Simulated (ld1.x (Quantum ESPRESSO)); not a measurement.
## uranium (U): PAW pseudisation with LDA (PZ), scalar-relativistic reference atom.

- Element: uranium (U)
- Generator: ld1.x (Quantum ESPRESSO) 7.5
- Type: PAW
- Functional: LDA (PZ)
- Relativity: scalar-relativistic
- Frozen core: [Rn]
- Valence charge: 6
- Reference configuration: 5f3 6d1 7s2 7p0
- Partial waves: 7s (bound): rcut 2.55, rcutus 3.40 bohr; 7s channel at 1.95 Ry: rcut 2.55, rcutus 3.40 bohr; 7p (bound, empty): rcut 2.70, rcutus 3.35 bohr; 7p channel at 2.9 Ry: rcut 2.70, rcutus 3.35 bohr; 6d (bound): rcut 2.70, rcutus 2.95 bohr; 6d channel at 4.75 Ry: rcut 2.70, rcutus 2.95 bohr; 5f (bound): rcut 1.40, rcutus 1.80 bohr; 5f channel at 4.35 Ry: rcut 1.40, rcutus 1.80 bohr
- Local potential: all-electron potential smoothed inside 1.60 bohr (lloc = -1)
- Core correction: Bessel-smoothed model core inside 1.65 bohr
- Augmentation charge: BESSEL, radius 1.05 bohr

All-electron outer shells of the reference configuration (LDA (PZ), scalar-relativistic, ld1.x):

```
shell  level (eV)  outermost node (bohr)  outermost maximum (bohr)
   6s      -48.09                   0.78                      1.35
   6p      -23.37                   0.89                      1.61
   7s       -4.40                   1.75                      3.46
   5f       -3.48                   0.44                      1.07
   6d       -2.47                   1.07                      2.41
   7p       -1.22                   2.22                      4.97
```

Task: Does the generator finish with these settings?

Result: No. ld1.x (Quantum ESPRESSO) 7.5 stopped with "new_paw_hamiltonian: negative rho": the spherical valence density built from the smooth waves and the augmentation charge turned negative at some radius.

The calculation behind this lasted 0.16 s of wall time on one thread (processor not recorded).
